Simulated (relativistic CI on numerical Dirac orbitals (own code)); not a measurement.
Radial Dirac CI calculation of Mt3+.

Command:

```sh
python run_levels.py task.json out
```

Input:

```
atom Mt  Z=109  charge=3  electrons=106
nucleus A=277  rms_radius_fm=6.0196
hamiltonian dirac-coulomb  breit=on  qed=on  c_scale=1
orbitals kli  potential=per-configuration
slater_scale 1
correlation none
mixing on
grid step=0.0125 r_max=98.4
scf mixing=0.4 start=green max_iterations=150 tolerance=1e-06 node_fill=0.05
configurations
  [Rn] 5f14 6d5 7s
  [Rn] 5f14 6d6
  [Rn] 5f14 6d4 7s2
  [Rn] 5f14 6d5 7p
  [Rn] 5f14 6d5 8s
end
```

Output:

```
SCF 1: [Rn] 5f14 6d5 7s
 iter      energy (Ha)   residual   last orbital (Ha)
    1    -43836.769377   3.53e+00     -2.49810
    2    -43914.831200   1.53e+00     -1.64344
    3    -43922.499528   5.03e-01     -1.41068
    4    -43923.312790   2.82e-01     -1.45506
    5    -43923.539044   8.90e-02     -1.44070
    6    -43923.541435   2.57e-02     -1.41735
    7    -43923.543057   1.21e-02     -1.44450
    8    -43923.545335   1.88e-02     -1.51346
    9    -43923.545339   1.90e-02     -1.51383
   10    -43923.545820   1.81e-02     -1.43122
   11    -43923.545714   1.93e-02     -1.42863
   12    -43923.545401   2.93e-04     -1.47075
   13    -43923.545399   2.62e-06     -1.47139
   14    -43923.545399   5.86e-07     -1.47140
SCF 2: [Rn] 5f14 6d6
 iter      energy (Ha)   residual   last orbital (Ha)
    1    -43835.389741   3.55e+00     -3.40667
    2    -43914.848447   1.53e+00     -1.82792
    3    -43922.515541   5.06e-01     -1.43351
    4    -43923.483534   1.92e-01     -1.45605
    5    -43923.576030   3.52e-02     -1.40758
    6    -43923.573790   1.92e-02     -1.39666
    7    -43923.578065   5.05e-03     -1.40099
    8    -43923.579544   1.34e-03     -1.40342
    9    -43923.579357   2.89e-04     -1.40293
   10    -43923.579300   1.02e-05     -1.40281
   11    -43923.579302   5.53e-07     -1.40281
SCF 3: [Rn] 5f14 6d4 7s2
 iter      energy (Ha)   residual   last orbital (Ha)
    1    -43838.062041   3.50e+00     -2.49810
    2    -43914.734181   1.53e+00     -1.65913
    3    -43922.438142   5.01e-01     -1.42856
    4    -43923.391396   1.76e-01     -1.43866
    5    -43923.460593   2.77e-02     -1.41132
    6    -43923.457252   1.98e-02     -1.40591
    7    -43923.462088   5.05e-03     -1.40849
    8    -43923.463698   1.10e-03     -1.40977
    9    -43923.463547   3.22e-04     -1.40952
   10    -43923.463477   5.74e-06     -1.40944
   11    -43923.463476   7.16e-07     -1.40943
SCF 4: [Rn] 5f14 6d5 7p
 iter      energy (Ha)   residual   last orbital (Ha)
    1    -43836.780275   3.52e+00     -1.53106
    2    -43914.417006   1.53e+00     -1.05667
    3    -43922.093659   5.04e-01     -0.93143
    4    -43923.046661   1.85e-01     -0.92923
    5    -43923.126632   3.55e-02     -0.91521
    6    -43923.125150   1.67e-02     -0.91081
    7    -43923.128384   5.67e-03     -0.91173
    8    -43923.129966   9.26e-04     -0.91224
    9    -43923.129844   1.45e-04     -0.91209
   10    -43923.129816   3.79e-06     -0.91208
   11    -43923.129816   1.10e-06     -0.91208
   12    -43923.129816   1.56e-07     -0.91208
SCF 5: [Rn] 5f14 6d5 8s
 iter      energy (Ha)   residual   last orbital (Ha)
    1    -43837.237164   3.52e+00     -0.90258
    2    -43914.088557   1.53e+00     -0.71859
    3    -43921.782552   5.02e-01     -0.66063
    4    -43922.739261   1.73e-01     -0.65606
    5    -43922.809373   2.61e-02     -0.64999
    6    -43922.809480   1.32e-02     -0.64808
    7    -43922.812597   2.62e-03     -0.64843
    8    -43922.813319   3.17e-04     -0.64854
    9    -43922.813305   5.99e-05     -0.64852
   10    -43922.813294   1.14e-05     -0.64852
   11    -43922.813293   4.52e-07     -0.64852
orbital energies (Ha): 5f5/2 -3.3124  5f7/2 -3.1343  6s -5.4728  6p1/2 -4.2216  6p3/2 -2.9761  6d3/2 -1.5696  6d5/2 -1.4679  7s -1.4714
configuration averages (Ha): Dirac-Coulomb, Breit, QED
  6d5 7s                      -43923.545399   71.482480   51.392057
  6d6                         -43923.579302   71.481031   51.389440
  6d4 7s2                     -43923.463476   71.483984   51.394785
  6d5 7p                      -43923.129816   71.482239   51.390075
  6d5 8s                      -43922.813293   71.481264   51.390340
levels: no., configuration, term, J, E (cm-1), weight
   1 6d5 7s                 7S   3                0.0  0.75
   2 6d4 7s2                3P   0            12435.5  0.19
   3 6d6                    5D   4            12868.7  0.59
   4 6d6                    5D   2            13051.8  0.20
   5 6d6                    5D   3            17066.0  0.28
   6 6d6                    5D   1            18380.0  0.33
   7 6d5 7s                 5G   2            23254.5  0.24
   8 6d6                    5D   3            23991.9  0.24
   9 6d5 7s                 5D   4            25682.1  0.16
  10 6d5 7s                 5D   2            27810.7  0.24
  11 6d6                    1S   0            30256.7  0.24
  12 6d5 7s                 3D   1            31018.2  0.34
  13 6d5 7s                 5G   5            31708.1  0.45
  14 6d5 7s                 5G   2            31736.9  0.31
lowest total energy -43800.967086 Ha
end: converged
```

Against the reference input this run has: SCF tolerance 1e-06. The reference run ends at -43800.967087 Ha with Breit and QED terms. The change (SCF tolerance 1e-06) leaves the energy and the levels as they were.

With so few configurations and no correlation, terms lie too far apart (by 10 to 50 % or more near neutrality), their order can be wrong, and levels of other configurations are missing.
